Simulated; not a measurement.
Values are calculated unless marked as measured or tabulated.
All-electron atom: the actinium ion Ac82+ in [He] 2s2 2p3.

Level of theory: Dirac Kohn-Sham, exchange-only PBE, spin-unpolarised, spherical densities, finite nucleus; open shells fill j = l - 1/2 first; Fermi nuclear charge, rms radius 5.6697 fm (a radial shooting solver on a logarithmic mesh with Libxc functionals).

Energy parts (hartree):
part                   energy
total             -14180.0272
kinetic            18585.5403
electron-nucleus  -33225.2015
Hartree              593.5322
exchange            -133.8982

Orbitals (lengths in bohr, moments of r in powers of bohr):
| orbital | occ. | eigenvalue (hartree) | <r> | <r^2> | <r^4> | <1/r> | small-component weight |
|---|---|---|---|---|---|---|---|
| 1s1/2 | 2 | -4283.434 | 0.01431 | 0.0002862 | 2.311e-07 | 115.8 | 1.18e-01 |
| 2s1/2 | 2 | -1046.809 | 0.05796 | 0.004036 | 0.00002857 | 29.89 | 2.90e-02 |
| 2p1/2 | 2 | -1030.379 | 0.04689 | 0.002766 | 0.00001605 | 29.77 | 2.89e-02 |
| 2p3/2 | 1 | -902.9260 | 0.05612 | 0.003816 | 0.00002799 | 22.59 | 2.51e-02 |

The highest occupied level is 2p3/2 at -24570 eV. For comparison, the ionisation energy in NIST's Atomic Spectra Database is 24760 eV (theoretical). In exact Kohn-Sham theory the highest level is minus the ionisation energy, but local and semilocal functionals leave it too shallow, through self-interaction and a potential that decays too fast; potentials with the right tail come closer. Summed over all electrons, <r^2> = 0.01799 bohr^2, which gives a Langevin (diamagnetic) susceptibility term of -0.0143 x 10^-6 cm^3/mol. The density falls to 0.001 e/bohr^3 at r = 0.25 bohr. The electron density at the nucleus is 4.667e+06 e/bohr^3.

Beside tabulated values, note that spin-unpolarised runs miss the spin-polarisation part of the exchange energy of open shells.

Run time: the run behind this took 0.03 s of wall time on one thread (processor not recorded).
